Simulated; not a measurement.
Reactions of CH$_{5}$BSeSi (`BC1[SiH2][Se]1`).

Gas-phase electronic energies from the program, PBE0-D4/def2-TZVP geometries. CCSD(T)/CBS is the MP2 limit (def2-TZVPP, def2-QZVPP) plus CCSD(T) − MP2 in def2-TZVPP, frozen cores. This one scheme is used for every species. Functionals use def2-TZVPP. B3LYP here is the variant with VWN-RPA as its local correlation; programs differ in this. For Ga, Se outer-core shells are correlated without core-valence functions, which leaves a few kJ/mol of doubt a bond. Scalar relativity is left out up to krypton. One conformer a species, not always the lowest.

```csv
reaction,PBE-D4 (kJ/mol),r2SCAN-D4 (kJ/mol),B3LYP-D4 (kJ/mol),CCSD(T)/CBS(def2) (kJ/mol)
`BC1[SiH2][Se]1` + `C[Si](N)(O)F` → `BN[Si](C)(O)F` + `C1[SiH2][Se]1`,-93,-95,-99,-95
`BC1[SiH2][Se]1` + `SBS` → `BSBS` + `C1[SiH2][Se]1`,-35,-36,-36,-37
`BC1[SiH2][Se]1` + `[OH][GaH2]` → `B[O][GaH2]` + `C1[SiH2][Se]1`,-86,-93,-100,-91
`BC1[SiH2][Se]1` + `CC(O)[SeH]` → `B[Se]C(C)O` + `C1[SiH2][Se]1`,-76,-75,-71,-72
`BC1[SiH2][Se]1` + `C[SiH2]O` → `BO[SiH2]C` + `C1[SiH2][Se]1`,-93,-99,-105,-100
`BC1[SiH2][Se]1` + `OCO` → `BOCO` + `C1[SiH2][Se]1`,-93,-97,-102,-97
```

Largest T1 diagnostic: 0.016, for `B[O][GaH2]`.

Wall-clock times of runs on species here: PBE0-D4/def2-TZVP vibrational analysis (9 runs), 46 s to 2.1 min each. They ran on 2 to 4 threads of various AMD EPYC, Arm Neoverse and Intel Xeon processors (where recorded). Some shared hosts; development build.
